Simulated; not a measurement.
All-electron atom: the radium ion Ra29+ in [Kr] 4d10 4f13. Method: Dirac Kohn-Sham, BLYP, spin-unpolarised, spherical densities, finite nucleus; open shells fill j = l - 1/2 first; Fermi nuclear charge, rms radius 5.7211 fm; computed with a radial shooting solver on a logarithmic mesh with Libxc functionals.

Unscreened Slater integrals over Kohn-Sham orbitals (hartree). Large and small components are both included.

\begin{tabular}{lr}
integral & value \\ \hline
F0(4f7/2,4f7/2) & 2.4696 \\
F2(4f7/2,4f7/2) & 1.2859 \\
F4(4f7/2,4f7/2) & 0.83328 \\
F6(4f7/2,4f7/2) & 0.60771 \\
F0(4f7/2,4f5/2) & 2.4848 \\
F2(4f7/2,4f5/2) & 1.2919 \\
F4(4f7/2,4f5/2) & 0.83674 \\
G2(4f7/2,4f5/2) & 1.2812 \\
G4(4f7/2,4f5/2) & 0.83014 \\
G6(4f7/2,4f5/2) & 0.60539 \\
F0(4f7/2,4d5/2) & 2.4062 \\
F2(4f7/2,4d5/2) & 1.2011 \\
F4(4f7/2,4d5/2) & 0.77977 \\
G1(4f7/2,4d5/2) & 1.3003 \\
G3(4f7/2,4d5/2) & 0.87149 \\
G5(4f7/2,4d5/2) & 0.63256 \\
F0(4f7/2,4d3/2) & 2.4399 \\
F2(4f7/2,4d3/2) & 1.2222 \\
G3(4f7/2,4d3/2) & 0.89198 \\
G5(4f7/2,4d3/2) & 0.64586 \\
F0(4f5/2,4f5/2) & 2.5003 \\
F2(4f5/2,4f5/2) & 1.2983 \\
F4(4f5/2,4f5/2) & 0.84058 \\
F0(4f5/2,4d5/2) & 2.4198 \\
F2(4f5/2,4d5/2) & 1.2026 \\
F4(4f5/2,4d5/2) & 0.77906 \\
G1(4f5/2,4d5/2) & 1.2904 \\
G3(4f5/2,4d5/2) & 0.86538 \\
G5(4f5/2,4d5/2) & 0.62824 \\
F0(4f5/2,4d3/2) & 2.4542 \\
F2(4f5/2,4d3/2) & 1.2245 \\
G1(4f5/2,4d3/2) & 1.3413 \\
G3(4f5/2,4d3/2) & 0.89443 \\
F0(4d5/2,4d5/2) & 2.3807 \\
F2(4d5/2,4d5/2) & 1.2152 \\
F4(4d5/2,4d5/2) & 0.82162 \\
F0(4d5/2,4d3/2) & 2.4117 \\
F2(4d5/2,4d3/2) & 1.2276 \\
G2(4d5/2,4d3/2) & 1.2199 \\
G4(4d5/2,4d3/2) & 0.82506 \\
F0(4d3/2,4d3/2) & 2.4444 \\
F2(4d3/2,4d3/2) & 1.2429 \\
\end{tabular}

Cost: the run behind this needed 0.1 s of wall time on one thread (processor not recorded).
